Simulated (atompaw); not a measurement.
# Building the PAW (atompaw) potential for Yb (Z = 70) (PBE, scalar-relativistic).

```
Element                 : ytterbium
Generator               : atompaw 4.2.0.5
Type                    : PAW
Functional              : PBE
Relativity              : scalar-relativistic
Frozen core             : [Kr] 4d10 4f13
Valence charge          : 11
Reference configuration : 5s2 5p6 5d1 6s2 6p0
Partial waves           : 5s (bound): rc 1.75 bohr; 6s (bound): rc 3.00 bohr; 5p (bound): rc 1.60 bohr; 6p (bound, empty): rc 3.00 bohr; 5d (bound): rc 3.00 bohr; 5d channel at 4.5 Ry: rc 3.00 bohr
Local potential         : vpsmatchnc scheme with l = 3 at 0.5 Ry, radius 2.50 bohr
Core correction         : smooth core density matched at 2.25 bohr
Augmentation charge     : gaussian compensation charge, radius 3.00 bohr; PAW radius 3.00 bohr; waves and projectors: modrrkj vanderbiltortho
```

Does the generator finish with these settings?

No. atompaw 4.2.0.5 stopped with "atompaw: The overlap operator has at least one negative eigenvalue!": the overlap operator built from these waves and projectors is not positive definite.

The atompaw run behind this lasted 11 s of wall time on one thread (processor not recorded).
